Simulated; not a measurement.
Sg4+, configuration [Rn] 5f14 6d2.

All-electron calculation, scalar-relativistic Kohn-Sham, PBE, spin-polarised, spherical densities, point nucleus; open shells are filled with parallel spins first (spin-orbit coupling, left out, can overturn this in heavy ions). Program: a radial shooting solver on a logarithmic mesh with Libxc functionals.

Energy parts (eV):
part                       energy
total                 -1102907.55
kinetic                1412429.27
electron-nucleus      -2893832.00
Hartree                 395204.89
exchange-correlation    -16709.71

Orbitals (lengths in bohr, moments of r in powers of bohr; <r^-3> diverges for s and p1/2):
orbital,occ.,eigenvalue (eV),<r^-3>,<1/r>,<r^2>,<r^4>
1s up,1,-166576.1,-,165.8,0.0001686,8.657e-08
1s down,1,-166576.2,-,165.8,0.0001686,8.657e-08
2s up,1,-33052.87,-,39.04,0.002473,0.00001096
2s down,1,-33052.82,-,39.04,0.002473,0.00001096
2p up,3,-25639.05,89430,29.09,0.002455,0.00001217
2p down,3,-25638.99,89430,29.09,0.002455,0.00001217
3s up,1,-8739.959,-,14.05,0.01599,0.0003880
3s down,1,-8739.945,-,14.05,0.01599,0.0003880
3p up,3,-6747.597,22980,11.35,0.01854,0.0005381
3p down,3,-6747.583,22980,11.35,0.01854,0.0005381
3d up,5,-5419.663,2178,10.31,0.01569,0.0004272
3d down,5,-5419.628,2178,10.31,0.01569,0.0004272
4s up,1,-2440.902,-,6.147,0.07189,0.007362
4s down,1,-2440.860,-,6.147,0.07189,0.007362
4p up,3,-1795.989,6500,5.114,0.08873,0.01138
4p down,3,-1795.951,6500,5.114,0.08873,0.01138
4d up,5,-1289.902,576.0,4.596,0.09570,0.01388
4d down,5,-1289.856,576.0,4.596,0.09570,0.01388
4f up,7,-798.5177,134.5,4.249,0.08820,0.01323
4f down,7,-798.4753,134.5,4.249,0.08820,0.01323
5s up,1,-623.0815,-,2.878,0.2847,0.1126
5s down,1,-622.9760,-,2.878,0.2847,0.1127
5p up,3,-412.8651,1766,2.389,0.3768,0.2007
5p down,3,-412.7784,1765,2.388,0.3768,0.2007
5d up,5,-234.1342,134.5,2.022,0.4966,0.3661
5d down,5,-234.0504,134.5,2.023,0.4962,0.3652
5f up,7,-70.6047,19.78,1.523,0.8732,1.386
5f down,7,-70.3129,19.93,1.529,0.8623,1.341
6s up,1,-132.2631,-,1.251,1.290,2.356
6s down,1,-131.6719,-,1.257,1.279,2.315
6p up,3,-80.8974,301.6,0.9621,2.033,6.000
6p down,3,-79.7085,307.9,0.9695,2.010,5.876
6d up,2,-40.9034,13.67,0.6698,3.998,24.46
6d down,0,-39.2410,13.87,0.6718,3.997,24.54

The highest occupied level is 6d up at -40.903 eV. Spin moment in Bohr magnetons: 2. The density falls to 0.001 e/bohr^3 at r = 3.36 bohr. Summed over all electrons, <r^2> = 45.82 bohr^2, which gives a Langevin (diamagnetic) susceptibility term of -36.3 x 10^-6 cm^3/mol. For comparison, the ionisation energy in NIST's Atomic Spectra Database is 47.2 eV (semi-empirical). In exact Kohn-Sham theory the highest level is minus the ionisation energy, but local and semilocal functionals leave it too shallow, through self-interaction and a potential that decays too fast; potentials with the right tail come closer.

The calculation behind this took 0.41 s of wall time on one thread (processor not recorded).
